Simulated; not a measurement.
Reactions of CH₆AlBO, SMILES `[BH2][AlH][O]C`.

Isolated molecules relaxed with PBE0-D4/def2-TZVP; ΔE leaves out vibrations. CBS: MP2 limit from def2 TZ/QZ plus the TZ coupled-cluster correction, frozen cores. This one scheme is used for every species. For Ga outer-core shells are correlated without core-valence functions, which leaves a few kJ/mol of doubt a bond. Scalar relativity is left out up to krypton. Each species was taken in one conformer, which may not be the lowest.

**Question.** Order these by ΔE at CCSD(T)/CBS, lowest first. (Best estimate.)
A. `[BH2][AlH][O]C` + `C=C([SiH3])S` → `BSC(=C)[SiH3]` + `C[O][AlH2]`
B. `[BH2][AlH][O]C` + `BNC` → `BN(B)C` + `C[O][AlH2]`
C. `[BH2][AlH][O]C` + `CB(N)N` → `BNB(C)N` + `C[O][AlH2]`
D. `[BH2][AlH][O]C` + NH₃ → `C[O][AlH][NH2]` + BH₃
E. `[BH2][AlH][O]C` + `FC[SiH](F)S` → `C[O][AlH][BH]S` + `FC[SiH2]F`
F. `[BH2][AlH][O]C` + `[CH3][Ga]([OH])[OH]` → `[BH2][AlH][CH3]` + `C[O][Ga]([OH])[OH]`
G. `[BH2][AlH][O]C` + `CN([SiH3])B[SiH3]` → `[BH2][AlH][N](C)[SiH3]` + `COB[SiH3]`
H. `[BH2][AlH][O]C` + `FC([SiH3])[SiH2]S` → `C[O][AlH][SiH2]S` + `BC(F)[SiH3]`

**Answer.** C (-39.8 kcal/mol), A (-33.9 kcal/mol), B (-31.4 kcal/mol), D (-29.0 kcal/mol), H (-15.8 kcal/mol), E (-10.3 kcal/mol), G (+7.5 kcal/mol), F (+21.6 kcal/mol).

Largest T1 diagnostic: 0.015, for `C[O][AlH][BH]S`.

Wall times of runs on species here (4 to 15 atoms): PBE0-D4/def2-TZVP relaxation (23 runs), 2 s to 2.6 min each on 2 to 4 threads, plus one NVIDIA H100 GPU for one of the runs; PBE0-D4/def2-TZVP vibrational analysis (16 runs), 3.5 s to 3.9 min each on 2 to 4 threads. They ran on various AMD EPYC, Arm Neoverse and Intel Xeon processors (where recorded). Some hosts and some GPUs were shared, and the program was a development build.
